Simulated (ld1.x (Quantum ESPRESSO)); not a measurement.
The numbers below are computed, except where a source is named.
# Hardness and transferability of assorted potentials

Generated with ld1.x 7.5 (TM, RRKJ, ultrasoft, PAW), atompaw 4.2 or ONCVPSP 4.0.1. The cutoff is in Ry: for ld1.x and atompaw files where the sum of valence levels is converged to 10 mRy in a Bessel basis, for ONCV files where the hardest occupied wave has 1 mHa per electron of residual kinetic energy. The error is the largest all-electron minus pseudo excitation energy over each file’s own four to seven test configurations (ionisations up to +4, promotions, holes and added fractions of an electron), all of which were solved. The labels leave out finer settings (local radius, basis sizes, second energies), which also bear on the numbers. Spin-polarised tests are not counted. The rows are a selection from randomly drawn settings: files with unsolved tests, undetermined cutoffs or missed reference levels are left out.

A true bound ghost makes a file unfit for plane-wave use even where its test errors are small: the radial tests pick states by their node count and pass the ghost by.

| element | potential | cutoff (Ry) | largest error (meV) | bound ghosts |
| --- | --- | --- | --- | --- |
| Mg | TM, PBE, scalar-relativistic, rc 0.75/0.95 (sp), local s, core correction no, reference 2s2 2p6 3s0 3p0 | 230 | +283 | none |
| Br | TM, PBE, scalar-relativistic, rc 1.35/1.70/1.60 (spd), local smoothed, core correction no, reference 4s2 4p4 | 45 | +39 | none |
| Rb | TM, LDA (PZ), scalar-relativistic, rc 2.25/1.75/4.20 (spd), local s, core correction yes, reference 4s2 4p6 4d1 5s0 5p0 | 30 | +854 | none |
| Tc | TM, PBE, scalar-relativistic, rc 1.00/1.25/1.40 (spd), local p, core correction no, reference 4s2 4p6 4d5 5s0 5p0 | 110 | +85 | none |
| Fr | TM semilocal, PBE, scalar-relativistic, rc 3.75/4.10/4.25/4.25 (spdf), local d, core correction yes, reference 7s1 7p0 | 6 | -4.0 | none |

(1) Fill in the row for Ru: TM, LDA (PZ), fully relativistic, rc 3.00/2.00/1.60 (spd), local smoothed, core correction yes, reference 4p6 4d7 5s1 5p0.

(2) Fill in the row for Mg: PAW, PW91, non-relativistic, rc 2.55/3.20/2.95 (spd), local smoothed, core correction yes, reference 3s2 3p0.

(3) Fill in the row for C: PAW, PBE, scalar-relativistic, rc 1.00/1.95 (sp), local smoothed, core correction yes, reference 2s2 2p1.75.

Results:

(1) cutoff 55 Ry, largest error +88 meV, bound ghosts: s.

(2) cutoff 6 Ry, largest error -15 meV, bound ghosts: none.

(3) cutoff 30 Ry, largest error +2.6 meV, bound ghosts: none.

Time and hardware: 8 timed runs behind this needed 0.8 to 1.9 s of wall time each (median 1.2 s), on one thread (processor not recorded).
